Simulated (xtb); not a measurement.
xtb input (GFN1-xTB):

```bash
xtb mol.xyz --gfn 1 --opt tight --chrg 0 --uhf 2
```
mol.xyz:
```
2

Ta    -0.00000000    -0.00000000    -0.02360009
H      0.00000000     0.00000000     1.72280677
```

End of the output:

```
         :::::::::::::::::::::::::::::::::::::::::::::::::::::
         ::                     SUMMARY                     ::
         :::::::::::::::::::::::::::::::::::::::::::::::::::::
         :: total energy              -2.356984702164 Eh    ::
         :: gradient norm              0.000153408093 Eh/a0 ::
         :: HOMO-LUMO gap              0.000000000000 eV    ::
         ::.................................................::
         :: SCC energy                -2.361056051552 Eh    ::
         :: -> electrostatic           0.005466935900 Eh    ::
         :: repulsion energy           0.004243876525 Eh    ::
         :: dispersion energy         -0.000172527137 Eh    ::
         :: halogen bond corr.         0.000000000000 Eh    ::
         :: add. restraining           0.000000000000 Eh    ::
         :: total charge              -0.000000000123 e     ::
         :::::::::::::::::::::::::::::::::::::::::::::::::::::

           -------------------------------------------------
          |                Property Printout                |
           -------------------------------------------------

    * Orbital Energies and Occupations

         #    Occupation            Energy/Eh            Energy/eV
      -------------------------------------------------------------
         1        2.0000           -0.5048409             -13.7374
         2        0.8431           -0.3602734              -9.8035
         3        0.8431           -0.3602734              -9.8035
         4        0.8431           -0.3602734              -9.8035 (HOMO)
         5        0.8431           -0.3602734              -9.8035 (LUMO)
         6        0.6277           -0.3597458              -9.7892
         7                         -0.1689279              -4.5968
         8                         -0.0314507              -0.8558
         9                         -0.0314507              -0.8558
        10                         -0.0189742              -0.5163
        11                          0.6364947              17.3199
      -------------------------------------------------------------
                  HL-Gap            0.0000000 Eh            0.0000 eV
             Fermi-level           -0.3606389 Eh           -9.8135 eV

  Mulliken/CM5 charges         n(s)   n(p)   n(d)
     1Ta    0.12623  0.11738   0.887  0.028  3.958
     2H    -0.12623 -0.11738   1.126  0.000  0.000

Wiberg/Mayer (AO) data.
largest (>0.10) Wiberg bond orders for each atom

 ---------------------------------------------------------------------------
     #   Z sym  total        # sym  WBO       # sym  WBO       # sym  WBO
 ---------------------------------------------------------------------------
     1  73 Ta   1.006 --     2 H    1.006
     2   1 H    1.006 --     1 Ta   1.006
 ---------------------------------------------------------------------------

Topologies differ in total number of bonds
Writing topology from bond orders to xtbtopo.mol

 dipole moment from electron density (au)
     X       Y       Z
   0.0000   0.0000  -1.4495  total (Debye):    3.684

           -------------------------------------------------
          |                Geometry Summary                 |
           -------------------------------------------------

      molecular mass/u    :      181.9558164
   center of mass at/Å    :        0.0000000       0.0000000       0.0015258
  moments of inertia/u·Å² :        0.0000000E+00   0.2948699E+01   0.2948699E+01
rotational constants/cm⁻¹ :             Infinity   0.5716972E+01   0.5716972E+01

optimized geometry written to: xtbopt.xyz

           -------------------------------------------------
          | TOTAL ENERGY               -2.356984702164 Eh   |
          | GRADIENT NORM               0.000153408093 Eh/α |
          | HOMO-LUMO GAP               0.000000000000 eV   |
           -------------------------------------------------

------------------------------------------------------------------------
------------------------------------------------------------------------
Note: The following floating-point exceptions are signalling: IEEE_DIVIDE_BY_ZERO IEEE_DENORMAL
normal termination of xtb
 total:
 SCF:
 ANC optimizer:
```
